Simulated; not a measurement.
Consider the redistribution: `O[SiH]1CCO1` + `C=COB(C)S` → `O[Si]1(S)CCO1` + `C=COBC`.

Gas-phase electronic energies from the program, PBE0-D4/def2-TZVP geometries. CCSD(T)/CBS adds triple-zeta CCSD(T) − MP2 to the extrapolated MP2 energy (def2 sets, frozen cores). DFT in def2-TZVPP. B3LYP here is the variant with VWN-RPA as its local correlation; programs differ in this. Each species was taken in one conformer, which may not be the lowest.

| level | ΔE (kJ/mol) |
| --- | --- |
| PBE-D4 | 7.9 |
| ωB97X-V | 6.5 |
| PBE | 10.2 |
| PBE0 | 9.4 |
| B3LYP | 10.5 |
| CCSD(T)/def2-TZVPP | 8.9 |
| MP2/def2-QZVPP | 6.3 |
| CCSD/CBS(def2) | 6.0 |

What does CCSD(T)/CBS give? (An estimate is asked.)

Computed: +5.9 kJ/mol. The listed levels differ from it by 2.0, 0.6, 4.3, 3.5, 4.6, 3.0, 0.4, 0.1 kJ/mol.

Largest T1 diagnostic among the species: 0.013.

The D4 term adds −3.8 kJ/mol with B3LYP and −2.1 kJ/mol with PBE0; it sums over pairs of atoms, weighted by their polarisabilities, and B3LYP, whose exchange is more repulsive, gets the larger term.

CCSD(T)/CBS has its own doubt, a few kJ/mol and more with outer-core shells, so smaller differences from it don't rank the levels.

Wall-clock times of runs on species here: CCSD(T)/def2-TZVPP single point (4 runs), 4 s to 6.3 min each. They ran on 2 to 4 threads of various AMD EPYC, Arm Neoverse and Intel Xeon processors, plus one NVIDIA H100 GPU for one of the runs. Shared hosts and GPUs; development build.
